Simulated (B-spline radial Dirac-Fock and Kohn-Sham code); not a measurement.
The M4-N45N45 Auger spectrum of Cm⁴⁵⁺

System: the Cm⁴⁵⁺ ion in the configuration [Kr] 4d10 4f5.

The computed values come from a radial B-spline solver: relaxed Dirac-Fock hole states (ΔSCF) with Breit and QED corrections and a finite nucleus. The two-hole levels come from diagonalising the Coulomb interaction among the jj configurations; intensities are independent-particle Coulomb rates. Kinetic energies are from the vacuum level. No correlation. Open outer shells are spectators and are not coupled to the holes.

```
kinetic energy (eV)  J  leading jj holes (weight)  leading LS term (weight)
              760.1  0                N4N4 (0.99)                ³P0 (0.53)
              773.8  2                N4N4 (1.00)                ³F2 (0.63)
              832.3  4                N4N5 (1.00)                ¹G4 (0.84)
              833.2  1                N4N5 (1.00)                ³P1 (1.00)
              835.5  2                N4N5 (1.00)                ³P2 (0.51)
              841.0  3                N4N5 (1.00)                ³F3 (1.00)
              887.3  0                N5N5 (0.99)                ¹S0 (0.53)
              898.9  2                N5N5 (1.00)                ¹D2 (0.49)
              903.7  4                N5N5 (1.00)                ³F4 (0.84)
```

The intensity is shared as follows: 832.3 eV 28.9 %, 773.8 eV 25.4 %, 841.0 eV 14.4 %, 835.5 eV 13.3 %, 833.2 eV 9.0 %, 760.1 eV 8.4 %, 898.9 eV 0.4 %, 903.7 eV 0.1 %, 887.3 eV 0.1 %.

The strongest line, by its leading LS label ¹G4, lies at 832.3 eV. The mean weight of the leading component is 1.00 in jj and 0.71 in LS coupling, so jj labels describe these levels better.
